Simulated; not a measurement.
C2H7BBrN, SMILES `CCB(N)Br`. Total charge 0; spin multiplicity 1.

```xyz
12

C    -0.356    0.329    1.614
C     0.144   -0.574    0.487
B    -0.195   -0.063   -0.955
N     0.751    0.150   -1.946
Br   -2.056    0.296   -1.431
H    -1.439    0.458    1.560
H    -0.115   -0.089    2.594
H     0.095    1.323    1.557
H    -0.306   -1.569    0.601
H     1.227   -0.720    0.579
H     0.520    0.466   -2.872
H     1.732   -0.007   -1.788
```

(1) List the harmonic frequencies (cm⁻¹, unscaled) at PBE0-D4/def2-TZVP. (Estimate.)

(2) Is this a minimum?

(3) Give the ideal-gas thermochemistry at 298.15 K and 1 bar (rigid rotor, harmonic oscillator; point group C1, symmetry number 1).

(4) And at 400, 500, 600, 800 and 1000 K?

(5) Rotational constants (cm⁻¹)?

## Answers

(1) The program gave: 50, 162, 198, 296, 318, 500, 514, 572, 608, 754, 822, 973, 1001, 1055, 1138, 1263, 1286, 1403, 1412, 1451, 1496, 1497, 1629, 3028, 3050, 3066, 3119, 3131, 3615, 3718.

(2) Yes, all 30 modes are real.

(3) Zero-point energy 257.9 kJ/mol; H(298) − E = 278.3 kJ/mol; entropy 350.1 J/(mol·K), of which translation 170.1, rotation 115.7, vibration 64.3; G(298) − E = 173.9 kJ/mol. Modes under 100 cm⁻¹ are hindered rotations or soft bends, so the harmonic entropy is rough.

(4) 
| T (K) | H − E (kJ/mol) | S (J/mol/K) | G − E (kJ/mol) |
| --- | --- | --- | --- |
| 400 | 290.2 | 384.3 | 136.5 |
| 500 | 304.0 | 415.0 | 96.5 |
| 600 | 319.6 | 443.5 | 53.5 |
| 800 | 355.1 | 494.4 | -40.4 |
| 1000 | 395.0 | 538.8 | -143.8 |

(5) 0.1375, 0.06838, 0.04839.

Wall times of runs on this molecule (12 atoms): PBE0-D4/def2-TZVP relaxation, 35 s; PBE0-D4/def2-TZVP vibrational analysis, 2.9 min. They ran on 4 threads of Arm Neoverse V2. The hosts were shared, so the times are rough. The program was a development build.
